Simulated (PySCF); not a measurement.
cis-Mo(NH3)2(CO)4, C4H6MoN2O4 (singlet state).
Cartesian coordinates in Å at the PBE0-D3(BJ)/def2-SVP level; atoms count from 1:
```xyz
17
C4H6MoN2O4 angstrom
Mo    -0.303    0.001   -0.304
N     -0.207   -0.003    2.033
H     -1.121   -0.326    2.350
H     -0.069    0.917    2.447
H      0.479   -0.630    2.453
C     -0.302   -0.007   -2.257
O     -0.299   -0.011   -3.416
N      2.031   -0.005   -0.170
H      2.369    0.417   -1.034
H      2.437   -0.939   -0.130
H      2.442    0.534    0.591
C     -2.255    0.018   -0.339
O     -3.414    0.027   -0.358
C     -0.375    2.026   -0.398
O     -0.490    3.166   -0.518
C     -0.410   -2.024   -0.385
O     -0.540   -3.162   -0.505
```

Computed with TDDFT PBE0/def2-SVPD, vertical, gas phase, core orbitals frozen in the response, def2 core potentials past Kr in PySCF. Spin–orbit coupling is left out.

Computed states:

```json
{"state": "S1", "E (eV)": "2.90", "f": "0.013"}
{"state": "S2", "E (eV)": "2.92", "f": "0.0003"}
{"state": "S3", "E (eV)": "3.06", "f": "0.0000"}
{"state": "S4", "E (eV)": "3.13", "f": "0.0000"}
{"state": "S5", "E (eV)": "3.14", "f": "0.0000"}
{"state": "S6", "E (eV)": "3.84", "f": "0.058"}
{"state": "S7", "E (eV)": "4.02", "f": "0.0051"}
{"state": "S8", "E (eV)": "4.30", "f": "0.0001"}
{"state": "S9", "E (eV)": "4.47", "f": "0.0008"}
```

Broadening: Gaussians 0.25 eV wide at half height, area fixed by f = 4.319×10⁻⁹ ∫ε dν̃. The width is an assumption, not a result. The curve ends short of the highest state used, and states not computed would add to its high-energy end.

(1) What does the envelope look like, and where are its maxima?

(2) On this curve, what absorbance would a 10⁻⁵ mol/L sample give at 450 nm over a 1 cm path?

(3) Coming from long wavelengths, where does ε first pass 100 L mol⁻¹ cm⁻¹?

(4) Does any computed singlet lie in the visible range?

Answers

(1) 
λ (nm), ε (L mol⁻¹ cm⁻¹) and a bar:
```
    320.4       6280 ##############################
    327.8       5304 #########################
    335.2       2438 ############
    342.7        639 ###
    350.1        106 #
    357.5         12 
    365.0          1 
    372.4          1 
    379.8          5 
    387.2         28 
    394.7        113 #
    402.1        331 ##
    409.5        711 ###
    416.9       1150 #####
    424.4       1437 #######
    431.8       1417 #######
    439.2       1131 #####
    446.6        747 ####
    454.1        412 ##
    461.5        196 #
    468.9         81 
    476.3         30 
    483.8         10 
    491.2          3
```

Maxima: 428 nm (2.90 eV), ε about 1500, made up of S1 (98%); 322 nm (3.85 eV), ε about 6400, made up of S6 (98%) (ε in L mol⁻¹ cm⁻¹; maxima over ε = 5, shares over 10%).

(2) 450 nm is 2.755 eV, where ε is about 580 L mol⁻¹ cm⁻¹, so A = ε c l ≈ 0.0058 (Beer–Lambert, with the gas-phase spectrum and the assumed width).

(3) At about 467 nm (2.65 eV), 0.24 eV below S1.

(4) 5 computed singlets (S1 to S5) lie in the visible range (380 to 750 nm), the largest f among them at 428 nm, f = 0.013; light of that wavelength is violet, and its complementary colour is yellow-green; a Tamm–Dancoff triplet lies at 474 nm, without intensity as long as spin–orbit coupling is left out.

The TDDFT PBE0/def2-SVPD run behind this (17 atoms in its input) took 4.8 min of wall time on one thread of Intel Xeon at 2.5 GHz, with a peak memory of 1.5 GiB. The host was shared, so the time is rough.
